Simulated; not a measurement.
What each rung costs, and what it gives

Saddle point of CH₅Cl₂NSi, closed shell (CH₅Cl₂NSi ([CH3][Si]([NH2])([Cl])[Cl]) → SiNHCl₂ ([NH][Si]([Cl])[Cl]) + CH₄; bonds formed: C2–H4; bonds broken: Si1–C2, N3–H4), PBE0-D4/def2-TZVP structure:

```
10
angstrom
Si -0.8252 0.4431 0.0135
C 1.1751 -0.2098 0.2391
N -1.2287 -0.9056 -0.7528
H 0.2511 -0.8336 -0.3642
Cl -0.6780 2.2784 -0.8923
Cl -1.2628 0.8750 1.9659
H 1.4139 0.8572 0.2925
H 1.3234 -0.6699 1.2127
H 1.8873 -0.6002 -0.4955
H -2.0562 -1.2346 -1.2188
```

Barriers are electronic and count from the start structure reached by relaxing down the imaginary mode.

Basis: as named in each row; cores frozen in the correlated methods. B3LYP uses VWN-RPA correlation. Extrapolation: Hartree–Fock as exp(−7.88 √X), correlation as X^−2.97.

Times are rough, for one single point on 8 threads of a shared host (Arm Neoverse V1).

The estimate by CCSD(T) at an estimated basis limit (MP2 extrapolated from triple and quadruple zeta, plus CCSD(T) − MP2 in triple zeta) is 84.00 kcal/mol.

```json
{"method": "HF", "basis": "STO-3G", "time (s)": "under 1", "barrier (kcal/mol)": "171.89", "method less estimate": "87.89"}
{"method": "PBE-D4", "basis": "STO-3G", "time (s)": "under 1", "barrier (kcal/mol)": "119.22", "method less estimate": "35.22"}
{"method": "SPW92", "basis": "def2-SVP", "time (s)": "under 1", "barrier (kcal/mol)": "72.02", "method less estimate": "-11.98"}
{"method": "B3LYP-D4", "basis": "6-31G", "time (s)": "under 1", "barrier (kcal/mol)": "99.81", "method less estimate": "15.81"}
{"method": "PBE-D4", "basis": "def2-SVP", "time (s)": "under 1", "barrier (kcal/mol)": "75.80", "method less estimate": "-8.20"}
{"method": "PBE0-D4", "basis": "def2-SVP", "time (s)": "under 1", "barrier (kcal/mol)": "82.97", "method less estimate": "-1.03"}
{"method": "SPW92", "basis": "def2-TZVPP", "time (s)": "under 1", "barrier (kcal/mol)": "70.99", "method less estimate": "-13.01"}
{"method": "BLYP-D4", "basis": "def2-TZVPP", "time (s)": "1", "barrier (kcal/mol)": "77.91", "method less estimate": "-6.09"}
{"method": "PBE-D4", "basis": "def2-TZVPP", "time (s)": "2", "barrier (kcal/mol)": "74.64", "method less estimate": "-9.36"}
{"method": "B3LYP-D4", "basis": "def2-TZVPP", "time (s)": "2", "barrier (kcal/mol)": "82.93", "method less estimate": "-1.07"}
{"method": "BHLYP-D4", "basis": "def2-TZVPP", "time (s)": "2", "barrier (kcal/mol)": "90.34", "method less estimate": "6.34"}
{"method": "PBE0-D4", "basis": "def2-TZVPP", "time (s)": "2", "barrier (kcal/mol)": "81.16", "method less estimate": "-2.84"}
{"method": "CAM-B3LYP-D4", "basis": "def2-TZVPP", "time (s)": "2", "barrier (kcal/mol)": "85.44", "method less estimate": "1.44"}
{"method": "CCSD(T)", "basis": "def2-SVP", "time (s)": "3", "barrier (kcal/mol)": "88.33", "method less estimate": "4.34"}
{"method": "wB97M-V", "basis": "def2-SVP", "time (s)": "3", "barrier (kcal/mol)": "85.15", "method less estimate": "1.15"}
{"method": "r2SCAN-D4", "basis": "def2-TZVPP", "time (s)": "3", "barrier (kcal/mol)": "79.36", "method less estimate": "-4.64"}
{"method": "RPA on PBE", "basis": "def2-TZVPP", "time (s)": "4", "barrier (kcal/mol)": "83.65", "method less estimate": "-0.35"}
{"method": "r2SCAN0-D4", "basis": "def2-TZVPP", "time (s)": "4", "barrier (kcal/mol)": "83.72", "method less estimate": "-0.28"}
{"method": "B2PLYP", "basis": "def2-TZVPP", "time (s)": "4", "barrier (kcal/mol)": "83.44", "method less estimate": "-0.56"}
{"method": "PBE-QIDH", "basis": "def2-TZVPP", "time (s)": "4", "barrier (kcal/mol)": "84.52", "method less estimate": "0.52"}
{"method": "wB97X-V", "basis": "def2-TZVPP", "time (s)": "6", "barrier (kcal/mol)": "85.62", "method less estimate": "1.62"}
{"method": "wB97M-V", "basis": "def2-TZVPP", "time (s)": "6", "barrier (kcal/mol)": "83.68", "method less estimate": "-0.32"}
{"method": "B97M-V", "basis": "def2-TZVPP", "time (s)": "6", "barrier (kcal/mol)": "82.70", "method less estimate": "-1.30"}
{"method": "MP2", "basis": "def2-QZVPP", "time (s)": "14", "barrier (kcal/mol)": "82.06", "method less estimate": "-1.94"}
{"method": "CCSD(T)", "basis": "def2-TZVPP", "time (s)": "99", "barrier (kcal/mol)": "84.70", "method less estimate": "0.70"}
```

All methods are single points on the PBE0-D4 structures.

The T1 diagnostic stays at or below 0.014.

Labels in which every atom is bracketed show which atoms are joined, not bond orders.
